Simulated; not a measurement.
The same ligand exchange along the group F, Cl, Br.

Gas-phase electronic energies from the program, PBE0-D4/def2-TZVP geometries. CBS: MP2 limit from def2 TZ/QZ plus the TZ coupled-cluster correction, frozen cores. This one scheme is used for every species. Functionals use def2-TZVPP. For Br outer-core shells are correlated without core-valence functions, which leaves a few kJ/mol of doubt a bond. Scalar relativity is left out up to krypton. One conformer a species, not always the lowest.

| reaction | CCSD(T)/CBS(def2) (kJ/mol) |
| --- | --- |
| `C[O][AlH][F]` + NH₃ → `C[O][AlH][NH2]` + H–F | 98 |
| `C[O][AlH][Cl]` + NH₃ → `C[O][AlH][NH2]` + HCl | ? |
| `C[O][AlH][Br]` + NH₃ → `C[O][AlH][NH2]` + HBr | 81 |

**Question.** Fill in the missing values. (Best estimate.)

**Answer.** The program gave: `C[O][AlH][Cl]` + NH₃ → `C[O][AlH][NH2]` + HCl: +79.8 kJ/mol.

Largest T1 diagnostic: 0.013, for `C[O][AlH][F]`.

Wall times of runs on species here: PBE0-D4/def2-TZVP relaxation (8 runs), 0.65 to 83 s each. They ran on 2 to 4 threads of AMD EPYC 7R13 or Arm Neoverse V2 (where recorded). Some shared hosts; development build.
